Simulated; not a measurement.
Species: H2NS, SMILES `N[S+]` (charge 1, multiplicity 1).

**Question.** Give a relaxed geometry from B3LYP-D3(BJ)/def2-TZVP.

**Answer.** This is not unique; one that fits is the end point of this relaxation (other conformers can exist; outside a Z-matrix the atoms follow the SMILES, hydrogens last).
Z-matrix (Å, degrees):
```
N
H 1 1.0263
H 1 1.0263 2 115.49
S 1 1.5492 2 122.26 3 180.00
```
